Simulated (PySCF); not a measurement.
HBN (SMILES [B]=N), doublet, at the geometry optimised at the base level.

The PySCF input:
```python
from pyscf import gto, scf
from pyscf.hessian import thermo

mol = gto.Mole()
mol.atom = '''
    B     0.000000    0.000000    0.832823
    N    -0.000000   -0.000000   -0.397210
    H    -0.000000   -0.000000   -1.383644
'''
mol.basis = 'cc-pvdz'
mol.charge = 0
mol.spin = 1
mol.verbose = 3
mol.build()

mf = scf.UHF(mol)
mf.kernel()
hess = mf.Hessian().kernel()
freq = thermo.harmonic_analysis(mf.mol, hess)
print('frequencies / cm-1', freq['freq_wavenumber'].round(1))
th = thermo.thermo(mf, freq['freq_au'], 298.15, 101325)
thermo.dump_thermo(mf.mol, th)
```

### Question
What does this run give for the Mulliken (on the basis functions themselves) charges in atom order, dipole moment, zero-point energy, harmonic frequencies (imaginary ones negative), <S^2>, nuclear repulsion energy?

### Answer

The Mulliken (on the basis functions themselves) charges in atom order comes out as B1 -0.02, N2 -0.11, H3 0.13. The dipole moment is 0.36 D and the zero-point energy comes out as 10.2 kcal/mol. The harmonic frequencies (imaginary ones negative) is 538, 538, 1981, 4070 cm⁻¹ and the <S^2> is 0.843. The nuclear repulsion energy comes out as 20.0064 Eh.

These values belong to the state on which the SCF converged, which isn't shown to be the lowest.
